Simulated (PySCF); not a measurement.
Spinor energies of Hs(98+) (hassium, charge +98)

Start: [Ne]. Calculated with PySCF 2.14 in an even-tempered Gaussian basis (16 s from 110 bohr⁻², ratio 2.4; 14 p from 140 bohr⁻², ratio 2.4; 5 d from 490 bohr⁻², ratio 2.6; 4 f from 730 bohr⁻², ratio 2.6): generalised Hartree-Fock with the X2C-1e Hamiltonian and a Gaussian nucleus; one run each with spin-orbit coupling (SO) switched off, then screened by Boettger's factors.

```csv
spinor shell,electrons,"ε, spin-free (eV)","ε, screened SO (eV)",weight of nominal j (screened SO),"rms radius, screened SO (bohr)"
1s1/2,2,-186000.8,-185824.8,1.000,0.0116
2s1/2,2,-45967.6,-45922.1,1.000,0.0469
2p1/2,2,-38072.4,-45041.9,1.000,0.0384
```

Q: Where does 2p3/2 lie, and what is the 2p spin-orbit splitting (screened SO)?

A: At -35989.0 eV, 9052.8 eV above 2p1/2.

```csv
quantity,spin-free,screened SO
E (hartree),-26597.53578,-26809.48917
M_J,0,0
⟨J²⟩,0.000,0.000
⟨L²⟩,0.000,0.223
⟨S²⟩,0.000,0.223
```

Breit and QED terms are absent; they matter most for the inner s and p1/2 levels.

Densities and radii are taken from the X2C orbitals without a picture-change correction, which distorts them close to the nucleus.

Without spin-orbit coupling the j labels of p, d and f shells carry no meaning; the spin-free column gives the mean over the occupied spinors of each nl shell.
